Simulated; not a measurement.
Values are calculated unless marked as measured or tabulated.
Ionisation ladder of plutonium, from Pu I to Pu VIII. Each ion is in the ground configuration listed by NIST, and IE = E(next ion) - E(this ion). Code: a radial shooting solver on a logarithmic mesh with Libxc functionals. Model: Dirac Kohn-Sham, PBE, spin-unpolarised, spherical densities, point nucleus; open shells are shared between the two j in proportion to 2j + 1.

| species | configuration | E (hartree) | IE, Delta-SCF (eV) | <r> HOMO (bohr) | IE, NIST (eV) | kind | error (eV) |
|---|---|---|---|---|---|---|---|
| Pu I | [Rn] 5f6 7s2 | -29692.0168 | 6.349 | 1.49 | 6.026 | exp. | +0.323 |
| Pu II | [Rn] 5f6 7s1 | -29691.7835 | 11.730 | 1.45 | 11.5 | semi-emp. | +0.230 |
| Pu III | [Rn] 5f6 | -29691.3524 | 21.428 | 1.41 | 21.1 | semi-emp. | +0.328 |
| Pu IV | [Rn] 5f5 | -29690.5649 | 35.335 | 1.31 | 35.0 | semi-emp. | +0.335 |
| Pu V | [Rn] 5f4 | -29689.2664 | 50.708 | 1.24 | 49 | theory | +1.708 |
| Pu VI | [Rn] 5f3 | -29687.4029 | 82.451 | 1.19 | 80 | theory | +2.451 |
| Pu VII | [Hg] 5f3 6p5 | -29684.3729 | 96.144 | 1.16 | 95 | theory | +1.144 |
| Pu VIII | [Hg] 5f3 6p4 | -29680.8397 | 110.21 | 1.14 | 109 | theory | +1.2 |

Reference values: NIST Atomic Spectra Database (exp. = measured, semi-emp. = semi-empirical, theory = theoretical value adopted there). The ionisation energy per charge of the ion left behind rises most, in proportion, at Pu VI ([Rn] 5f3), from 10.142 to 13.742 eV. Against the entries that are not theoretical the mean signed error is +2.5 % and the largest +5.4 %. Spin polarisation and multiplet splitting are left out, so open shells lie too high by an amount that depends on their filling. Sharing an open shell by 2j + 1 raises it above the true ground level by a part of the spin-orbit splitting, which enters the differences from NIST.

Beside tabulated values, note that spin-unpolarised runs miss the spin-polarisation part of the exchange energy of open shells.

Run times: 9 timed runs behind this took 0.19 to 2.9 s of wall time each (median 0.21 s), on one thread (processor not recorded).
